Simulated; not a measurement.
Reactions of C$_{3}$H$_{8}$AlN, SMILES `C[CH2][AlH][CH]=N`.

Computed with an electronic-structure code on PBE0-D4/def2-TZVP structures; ΔE is electronic, products minus reactants. CCSD(T)/CBS adds triple-zeta CCSD(T) − MP2 to the extrapolated MP2 energy (def2 sets, frozen cores). This one scheme is used for every species, atoms too. For atomizations the MP2-based limit and the directly extrapolated one differ by several kJ/mol either way, and by 10 to 25 for some Ge, Se and Sn compounds, so smaller differences from it don't rank the levels. DFT in def2-TZVPP. Open shells (•) are unrestricted, without spin–orbit coupling. Spin–orbit coupling would lower the free atoms: a little for Al, C. For Se outer-core shells are correlated without core-valence functions, so the limit isn't a true one: a few kJ/mol of doubt a bond, and 10 to 20 or more in all where bonds break to atoms. Scalar relativity is left out up to krypton. One conformer a species, not always the lowest.

```
                                                    reaction  PBE0-D4 (kJ/mol)  r2SCAN-D4 (kJ/mol)  ωB97M-V (kJ/mol)  CCSD(T)/CBS(def2) (kJ/mol)
`C[CH2][AlH][CH]=N` → `[CH2]` (triplet) + `[CH3][AlH][CH]=N`               412                 390               415                         414
                    `C[CH2][AlH][CH]=N` → `C/C=C\[NH][AlH2]`              -115                -119              -108                        -109
         `C[CH2][AlH][CH]=N` + H₂S → `N=CS` + `C[CH2][AlH2]`                 0                  -2                 8                          12
             `C[CH2][AlH][CH]=N` → `N=[CH][AlH2]` + ethylene               152                 145               138                         133
 `C[CH2][AlH][CH]=N` + SiH₄ → `N=[CH][AlH][CH2][SiH3]` + CH₄               -80                 -84               -79                         -79
       `C[CH2][AlH][CH]=N` + H–F → `N=[CH][AlH][F]` + ethane              -199                -212              -208                        -205
       `C[CH2][AlH][CH]=N` + H₂O → `C[CH2][AlH][OH]` + `C=N`              -148                -158              -155                        -152
     `C[CH2][AlH][CH]=N` + H₂Se → `C[CH2][AlH][SeH]` + `C=N`              -148                -148              -143                        -147
                `C[CH2][AlH][CH]=N` → Al• + 3 C• + 8 H• + N•              4748                4736              4754                        4734
      `C[CH2][AlH][CH]=N` + H₂O → `N=[CH][AlH][OH]` + ethane              -154                -165              -161                        -158
```

Largest T1 diagnostic: 0.018, for Al•.

Wall-clock times of runs on species here (2 to 13 atoms): PBE0-D4/def2-TZVPP single point (21 runs), 0.15 to 4.4 s each; r2SCAN-D4/def2-TZVPP single point (21 runs), 0.45 to 6.5 s each; B97M-V/def2-TZVPP single point (18 runs), 0.45 to 11 s each; PBE0-D4/def2-TZVP relaxation (21 runs), 0.6 to 63 s each; CCSD(T)/def2-TZVPP single point (21 runs), 0.25 s to 3.9 min each; PBE0-D4/def2-TZVP vibrational analysis (18 runs), 0.8 s to 2.8 min each. They ran on 2 to 4 threads of various AMD EPYC, Arm Neoverse and Intel Xeon processors (where recorded). Some hosts were shared with other jobs. The program was a development build.
